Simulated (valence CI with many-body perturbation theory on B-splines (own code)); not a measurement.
**Fm LXXXVI: electric-dipole lines**

Method: configuration interaction combined with many-body perturbation theory (CI+MBPT): five valence electrons over a frozen Dirac-Fock core [Ne], radial functions for each j: 9 s, 9 p, 8 d, 6 f, 3 g, 1 h, with the one-electron correlation potential Σ1 (screened to all orders), the two-electron term Σ2, the three-electron term Σ3, Breit, model QED; selected single and double excitations, second order for the rest (own B-spline code, finite nucleus).

No measured spectrum was set against this ion. As an estimate, large intervals hold to a few tenths of a per cent, small ones and those within an open d or f shell to about a per cent. Among the levels kept, up to 620 cm⁻¹ of a level comes from second order outside the variational space, and about a tenth of that is noise between levels of different J, which matters for small intervals.

Lines 1 to 50 of 225 in falling wavelength, among levels below 199.11 Ry, chosen from the strongest by gf and those to the six lowest levels. Wavelengths and rates use the calculated energies. Electric multipoles are in the length gauge, E1 and E2 with the static RPA response of the core. Weak lines are less certain than strong ones. Lines between different terms over intervals too small for the method are left out, as are lines whose strength nearly cancels. The highest levels of a list are the least certain.

Levels are named by their leading jj configuration (3d3/2^4 stands for four electrons in 3d with j = 3/2), which in mixed levels can hold well under half, so a name can repeat and another be missing. Letters in brackets count levels of one name in rising energy.

```csv
λ vac (Å),Upper,Lower,A (s⁻¹),S (a.u.) with core polarisation,S without
62.54,(3s 3p1/2^2 3p3/2 3d3/2) J=5/2 [a],(3s^2 3p1/2 3p3/2 3d3/2) J=3/2 [c],3.42e+09,2.47e-03,2.51e-03
56.92,(3s 3p1/2^2 3d3/2^2) J=5/2,(3s^2 3p1/2 3d3/2^2) J=3/2,1.31e+10,7.15e-03,7.24e-03
52.30,(3s 3p1/2^2 3p3/2 3d3/2) J=3/2 [b],(3s^2 3p1/2 3p3/2 3d3/2) J=3/2 [c],7.62e+09,2.15e-03,2.18e-03
50.87,(3s 3p1/2^2 3p3/2 3d3/2) J=7/2,(3s^2 3p1/2 3p3/2 3d3/2) J=5/2 [b],2.02e+10,1.05e-02,1.06e-02
47.87,(3s 3p1/2^2 3d3/2^2) J=1/2,(3s^2 3p1/2 3d3/2^2) J=1/2,4.74e+10,5.14e-03,5.20e-03
47.05,(3s 3p1/2^2 3p3/2 3d3/2) J=1/2 [b],(3s^2 3p1/2 3p3/2 3d3/2) J=1/2 [b],1.95e+10,2.00e-03,2.03e-03
46.04,(3s 3p1/2^2 3d3/2^2) J=3/2,(3s 3p1/2^2 3p3/2 3d3/2) J=5/2 [b],7.74e+09,1.49e-03,1.51e-03
45.47,(3s 3p1/2^2 3p3/2 3d5/2) J=7/2 [a],(3s^2 3p1/2 3p3/2 3d5/2) J=7/2 [b],1.77e+10,6.58e-03,6.66e-03
45.47,(3s 3p1/2^2 3p3/2 3d5/2) J=9/2,(3s^2 3p1/2 3p3/2 3d5/2) J=9/2,2.77e+10,1.29e-02,1.30e-02
45.02,(3s 3p1/2^2 3p3/2^2) J=5/2,(3s^2 3p1/2 3p3/2^2) J=5/2,2.35e+10,6.34e-03,6.42e-03
44.92,(3s 3p1/2^2 3p3/2 3d3/2) J=5/2 [a],(3s^2 3p1/2 3p3/2 3d3/2) J=7/2,5.19e+09,1.39e-03,1.41e-03
44.51,(3s 3p1/2^2 3p3/2 3d5/2) J=7/2 [a],(3s^2 3p1/2 3p3/2 3d5/2) J=5/2 [b],2.77e+10,9.64e-03,9.76e-03
44.20,(3s 3p1/2^2 3p3/2 3d3/2) J=5/2 [b],(3s^2 3p1/2 3p3/2 3d3/2) J=3/2 [c],8.54e+09,2.18e-03,2.21e-03
43.88,(3s^2 3p1/2 3p3/2 3d3/2) J=3/2 [a],(3s^2 3p1/2 3p3/2^2) J=1/2,3.24e+08,5.41e-05,5.46e-05
43.57,(3s 3p1/2^2 3p3/2 3d3/2) J=3/2 [a],(3s^2 3p1/2 3p3/2 3d3/2) J=3/2 [b],1.13e+10,1.84e-03,1.86e-03
43.54,(3s 3p1/2^2 3d3/2^2) J=5/2,(3s 3p1/2^2 3p3/2 3d3/2) J=5/2 [b],2.83e+10,6.91e-03,6.99e-03
43.17,(3s 3p1/2^2 3p3/2 3d3/2) J=3/2 [a],(3s^2 3p1/2 3p3/2 3d3/2) J=1/2 [a],1.19e+10,1.90e-03,1.92e-03
42.83,(3s 3p1/2^2 3p3/2 3d3/2) J=1/2 [a],(3s^2 3p1/2 3p3/2 3d3/2) J=3/2 [b],3.27e+10,2.53e-03,2.56e-03
42.76,(3s 3p1/2^2 3p3/2 3d5/2) J=9/2,(3s^2 3p1/2 3p3/2 3d5/2) J=7/2 [a],6.07e+10,2.34e-02,2.37e-02
42.64,(3s 3p1/2^2 3p3/2^2) J=5/2,(3s^2 3p1/2 3p3/2^2) J=3/2,4.21e+10,9.66e-03,9.78e-03
42.58,(3s 3p1/2^2 3p3/2 3d5/2) J=5/2,(3s^2 3p1/2 3p3/2 3d5/2) J=5/2 [a],3.98e+10,9.10e-03,9.21e-03
42.52,(3s 3p1/2^2 3p3/2 3d5/2) J=7/2 [b],(3s^2 3p1/2 3p3/2 3d5/2) J=7/2 [b],7.17e+09,2.18e-03,2.20e-03
42.45,(3s 3p1/2^2 3p3/2 3d3/2) J=1/2 [a],(3s^2 3p1/2 3p3/2 3d3/2) J=1/2 [a],1.90e+10,1.43e-03,1.45e-03
42.40,(3s 3p1/2^2 3p3/2 3d3/2) J=5/2 [a],(3s^2 3p1/2 3p3/2 3d3/2) J=5/2 [a],3.87e+10,8.74e-03,8.85e-03
42.33,(3s 3p1/2^2 3p3/2 3d3/2) J=7/2,(3s^2 3p1/2 3p3/2 3d3/2) J=7/2,4.02e+10,1.20e-02,1.22e-02
42.18,(3s 3p1/2^2 3p3/2^2) J=1/2,(3s^2 3p1/2 3p3/2^2) J=1/2,5.03e+10,3.72e-03,3.77e-03
42.05,(3s 3p1/2^2 3p3/2 3d3/2) J=3/2 [a],(3s^2 3p1/2 3p3/2 3d3/2) J=5/2 [a],3.24e+10,4.76e-03,4.82e-03
41.86,(3s 3p1/2^2 3p3/2 3d5/2) J=5/2,(3s^2 3p1/2 3p3/2 3d5/2) J=3/2 [a],5.67e+10,1.23e-02,1.24e-02
41.67,(3s 3p1/2^2 3p3/2 3d5/2) J=7/2 [b],(3s^2 3p1/2 3p3/2 3d5/2) J=5/2 [b],2.00e+10,5.72e-03,5.78e-03
41.54,(3s 3p1/2^2 3p3/2 3d5/2) J=1/2,(3s^2 3p1/2 3p3/2 3d5/2) J=3/2 [b],6.60e+10,4.67e-03,4.73e-03
41.53,(3s 3p1/2^2 3p3/2 3d5/2) J=3/2 [b],(3s^2 3p1/2 3p3/2 3d5/2) J=1/2,4.74e+10,6.70e-03,6.77e-03
41.23,(3s 3p1/2^2 3p3/2 3d3/2) J=1/2 [a],(3s 3p1/2^2 3p3/2^2) J=1/2,4.23e+10,2.93e-03,2.96e-03
41.03,(3s 3p1/2^2 3p3/2 3d5/2) J=3/2 [b],(3s^2 3p1/2 3p3/2 3d5/2) J=3/2 [b],6.28e+10,8.56e-03,8.66e-03
40.98,(3s^2 3p1/2 3p3/2 3d3/2) J=1/2 [a],(3s^2 3p1/2 3p3/2^2) J=1/2,4.34e+10,2.95e-03,2.98e-03
40.68,(3s 3p1/2^2 3p3/2 3d3/2) J=5/2 [a],(3s^2 3p1/2 3p3/2 3d3/2) J=3/2 [a],3.50e+10,6.97e-03,7.05e-03
40.62,(3s^2 3p1/2 3p3/2 3d3/2) J=3/2 [b],(3s^2 3p1/2 3p3/2^2) J=1/2,6.92e+09,9.16e-04,9.25e-04
40.51,(3s^2 3p1/2 3p3/2 3d3/2) J=3/2 [a],(3s^2 3p1/2 3p3/2^2) J=5/2,3.84e+10,5.03e-03,5.10e-03
40.46,(3s^2 3p1/2 3d3/2 3d5/2) J=5/2 [a],(3s^2 3p1/2 3p3/2 3d5/2) J=7/2 [b],2.68e+10,5.26e-03,5.33e-03
40.36,(3s 3p1/2^2 3p3/2 3d3/2) J=3/2 [a],(3s^2 3p1/2 3p3/2 3d3/2) J=3/2 [a],2.61e+10,3.39e-03,3.43e-03
40.31,(3s 3p1/2^2 3p3/2 3d5/2) J=3/2 [a],(3s^2 3p1/2 3p3/2 3d5/2) J=5/2 [a],7.21e+10,9.32e-03,9.43e-03
40.16,(3s 3p1/2^2 3d3/2^2) J=3/2,(3s^2 3p1/2 3d3/2^2) J=5/2,1.03e+11,1.31e-02,1.33e-02
40.12,(3s 3p1/2^2 3p3/2 3d3/2) J=5/2 [b],(3s^2 3p1/2 3p3/2 3d3/2) J=5/2 [b],3.46e+10,6.62e-03,6.70e-03
40.08,(3s^2 3p1/2 3d3/2 3d5/2) J=7/2 [a],(3s^2 3p1/2 3p3/2 3d5/2) J=7/2 [b],1.71e+10,4.35e-03,4.40e-03
40.08,(3s 3p1/2^2 3p3/2 3d5/2) J=7/2 [a],(3s^2 3p1/2 3p3/2 3d5/2) J=9/2,2.06e+10,5.24e-03,5.31e-03
40.08,(3s 3p1/2^2 3p3/2 3d3/2) J=7/2,(3s^2 3p1/2 3p3/2 3d3/2) J=5/2 [a],1.19e+10,3.02e-03,3.06e-03
39.69,(3s^2 3p1/2 3d3/2 3d5/2) J=5/2 [a],(3s^2 3p1/2 3p3/2 3d5/2) J=5/2 [b],2.98e+10,5.52e-03,5.58e-03
39.65,(3s 3p1/2^2 3p3/2 3d5/2) J=3/2 [a],(3s^2 3p1/2 3p3/2 3d5/2) J=3/2 [a],2.04e+10,2.51e-03,2.54e-03
39.33,(3s^2 3p1/2 3d3/2 3d5/2) J=7/2 [a],(3s^2 3p1/2 3p3/2 3d5/2) J=5/2 [b],1.12e+10,2.69e-03,2.72e-03
39.26,(3s^2 3p1/2 3d3/2 3d5/2) J=1/2,(3s^2 3p1/2 3p3/2 3d5/2) J=3/2 [b],2.17e+10,1.30e-03,1.31e-03
38.94,(3s^2 3p1/2 3p3/2 3d3/2) J=5/2 [a],(3s^2 3p1/2 3p3/2^2) J=5/2,2.03e+10,3.56e-03,3.59e-03
```

Time and hardware: the calculation behind this took 5 min of wall time on one thread of Arm Neoverse N1. The host was shared with other jobs, which can slow a run.
